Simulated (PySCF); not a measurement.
Constitutional and geometric isomers with formula C2H10Si2. Gas-phase values, no solvent. One relaxed conformer stands for each flexible species; it need not be the lowest. Strings in code marks are SMILES.

The S1 excitation (TDA) from two functionals at the same geometries (TPSSh-D3(BJ)/def2-TZVP), both in PySCF: PBE-D3(BJ)/def2-TZVP and TPSSh-D3(BJ)/def2-TZVP. Excitations are Tamm–Dancoff values on a coarser integration grid. The basis has no diffuse functions, so Rydberg states are missing or too high.

| species | PBE-D3(BJ)/def2-TZVP (eV) | TPSSh-D3(BJ)/def2-TZVP (eV) |
|---|---|---|
| `C[SiH2][SiH2]C` (C–Si–Si–C torsion 180°) | 6.17 | 6.66 |
| `[SiH]([SiH3])(C)C` | 6.57 | 7.05 |
| `[SiH3]C([SiH3])C` | 6.76 | 7.32 |
| `[SiH3][SiH2]CC` (C–C–Si–Si torsion 60°) | 6.55 | 7.00 |
| `C[SiH2]C[SiH3]` (C–Si–C–Si torsion 59°) | 7.23 | 7.84 |
| `[SiH3]CC[SiH3]` (Si–C–C–Si torsion 180°) | 6.58 | 7.14 |

Over these rows, drawn at random from the members with no instability flagged (it was tested for open shells, ions and some series alone), PBE minus TPSSh-D3(BJ): mean -0.52 eV, from -0.60 eV to -0.46 eV.
